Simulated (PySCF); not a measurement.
Choosing a molecule for a target property.

Each SMILES stands for a single optimised conformer of the isolated species, non-relativistic unless stated. Electronic properties by PySCF.

The conformers computed, where there is a choice (atom-mapped SMILES and torsion angles):
- `[CH3:1][CH:2]=[C:3]=[CH:4][CH:5]1[CH2:6][CH2:7][CH2:8]1`: C3–C4–C5–C6 129°
- `[CH2:1]=[CH:2][C@H:3]([CH3:4])[CH2:5][C:6]#[C:7][CH3:8]`: C1–C2–C3–C4 -121°, C2–C3–C5–C6 -172°
- `[CH2:1]=[N:2][c:3]1[cH:4][c:5]2[o:6][cH:7][cH:8][c:9]2[s:10]1`: C1–N2–C3–C4 -26°
- `[CH2:1]=[C:2]=[C:3]=[C:4]([CH3:5])[CH2:6][CH2:7][CH3:8]`: C3–C4–C6–C7 8°, C4–C6–C7–C8 72°
- `[CH3:1][c:2]1[cH:3][cH:4][cH:5][c:6]([O:7][CH:8]=[O:9])[c:10]1[OH:11]`: C5–C6–O7–C8 -160°, C6–O7–C8–O9 -3°, H–O11–C10–C6 -17°
- `[O:1]=[CH:2][c:3]1[cH:4][c:5]2[nH:6][cH:7][cH:8][c:9]2[s:10]1`: O1–C2–C3–C4 180°
- `[CH2:1]=[CH:2][C:3]([CH3:4])([CH3:5])[C:6]#[C:7][CH3:8]`: C1–C2–C3–C4 120°

**Question.** Wanted: dipole moment between 1.3 D and 4 D (PBE0/pcSseg-1) and HOMO–LUMO gap below 5.5 eV (PBE0/pcSseg-1), at GFN2-xTB geometries. Which candidate meets both?
A. `C=Nc1cc2occc2s1`
B. `C(C1CCC1)=C=CC`
C. `C=C[C@H](C)CC#CC`
D. `C1=C\CC/C=C\CC/1`
E. `C=C=C=C(C)CCC`
F. `c1(C=O)cc2c(s1)cc[nH]2`
G. `Cc1cccc(OC=O)c1O`

**Answer.** A. Computed values:
```csv
species,dipole moment,HOMO–LUMO gap
C1=C\CC/C=C\CC/1,0.00 D,6.98 eV
C(C1CCC1)=C=CC,0.31 D,7.60 eV
C=C[C@H](C)CC#CC,0.46 D,7.49 eV
C=C=C=C(C)CCC,1.07 D,5.30 eV
C=Nc1cc2occc2s1,1.48 D,4.31 eV
Cc1cccc(OC=O)c1O,2.01 D,5.65 eV
c1(C=O)cc2c(s1)cc[nH]2,6.62 D,4.59 eV
```

**Question.** Wanted: smallest rotational constant above 0.9 GHz (GFN2-xTB) and HOMO energy below -6.7 eV (PBE0/pcSseg-1), at GFN2-xTB geometries. Which candidate meets both?
A. `C=C=C=C(C)CCC`
B. `c1cc2sc(cc2o1)N=C`
C. `CC=C=CC1CCC1`
D. `C=CC(C)(C)C#CC`

**Answer.** D. Computed values:
| species | smallest rotational constant | HOMO energy |
| --- | --- | --- |
| c1cc2sc(cc2o1)N=C | 0.666 GHz | -6.03 eV |
| CC=C=CC1CCC1 | 0.782 GHz | -7.02 eV |
| C=C=C=C(C)CCC | 0.994 GHz | -6.45 eV |
| C=CC(C)(C)C#CC | 1.124 GHz | -7.18 eV |

Run times: 8 timed runs behind this (PBE0/pcSseg-1 NMR shielding; inputs of 15 to 20 atoms) needed 24 s to 3.4 min of wall time each (median 46 s), on one thread of various Arm Neoverse and Intel Xeon processors (where recorded). Some hosts were shared with other jobs.
